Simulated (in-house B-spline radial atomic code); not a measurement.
# Binding energies in Bh8+

NIST's tabulated ground configuration is [Rn] 5f13; each binding energy is the energy of the ion with one electron taken from that subshell, relaxed, less that of the parent. Computed with a B-spline radial code for spherical atoms: Dirac-Hartree-Fock, average of configuration, Fermi nucleus of rms radius 5.97332 fm. Energies include first-order Breit, QED and recoil terms.

```csv
subshell,X-ray name,binding energy (eV),-ε (eV),relaxation (eV)
1s,K,168960,170354.1,120.3
2s,L1,33903.1,34168.2,70.6
2p1/2,L2,32857.9,33137.2,78.0
2p3/2,L3,24575.4,24740.5,67.7
3s,M1,9133.1,9216.0,40.2
3p1/2,M2,8649.1,8735.0,42.3
3p3/2,M3,6653.6,6710.7,36.7
3d3/2,M4,5918.5,5974.9,41.1
3d5/2,M5,5561.6,5611.7,39.4
4s,N1,2662,2692.6,19.2
4p1/2,N2,2432,2462.7,19.6
4p3/2,N3,1869.9,1891.1,16.7
4d3/2,N4,1514,1534.1,17.3
4d5/2,N5,1418.8,1436.9,16.5
5s,O1,754.7,765.2,7.5
5p1/2,O2,654,664.0,7.2
5p3/2,O3,501.6,508.1,5.5
5d3/2,O4,353.1,358.4,4.9
5d5/2,O5,330.5,335.1,4.5
6s,P1,217.7,219.6,1.2
6p1/2,P2,179.9,181.6,1.1
5f,-,155,157.9,3.1
6p3/2,P3,146.5,147.3,0.6
```

Relaxation = -ε minus the binding energy without Breit, QED and recoil terms.

Emission lines follow as differences of binding energies, with λ = 12398.42 eV·Å / E:

| line | holes | energy (eV) | wavelength (Å) |
| --- | --- | --- | --- |
| K-L3 | 1s → 2p3/2 | 144385.1 | 0.08587 |
| K-L2 | 1s → 2p1/2 | 136102.6 | 0.091096 |
| K-M3 | 1s → 3p3/2 | 162306.9 | 0.076389 |
| L3-M5 | 2p3/2 → 3d5/2 | 19013.8 | 0.65207 |
| L2-M4 | 2p1/2 → 3d3/2 | 26939.4 | 0.46023 |
| L1-M3 | 2s → 3p3/2 | 27249.5 | 0.455 |
| L3-M1 | 2p3/2 → 3s | 15442.3 | 0.80289 |
| L2-N4 | 2p1/2 → 4d3/2 | 31343.9 | 0.39556 |

Task: What screening constant σ does Moseley's law, E = (3/4)·13.6057 eV·(Z - σ)², need for K-L3?

Result: σ = -11.95.

Moseley's non-relativistic formula needs a falling, then negative, screening constant for heavy elements, because relativity binds the 1s electron more strongly than the formula allows.

Task: What does it cost to remove two 3p1/2 electrons?

Result: 17445 eV, which is 146.8 eV more than the two single binding energies together.

Task: What does it cost to remove both a 2p3/2 and a 6s electron?

Result: 24817 eV, which is 24.14 eV more than the two single binding energies together.

Task: What does it cost to remove both a 2p3/2 and a 3d5/2 electron?

Result: 30300 eV, which is 163.2 eV more than the two single binding energies together.

Timing: 38 timed runs behind this took 1.4 to 1.9 s of wall time each (median 1.5 s), on one thread (processor not recorded).
